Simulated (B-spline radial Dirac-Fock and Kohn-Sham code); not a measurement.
Calculated with a radial finite-basis atomic code, using Dirac-Fock energy differences between relaxed states, corrected for Breit and QED terms. Free neutral atoms.

Question: Order these X-ray lines by photon energy, lowest first.
A. Pb Lβ5
B. Re Lβ2
C. Hf Lβ6
D. Np Lα1
E. Hf Lγ3
F. Es Lβ4

Answer: C (9017.9 eV), B (10272.5 eV), E (10891.8 eV), A (13016.6 eV), D (13942.5 eV), F (20225.5 eV).
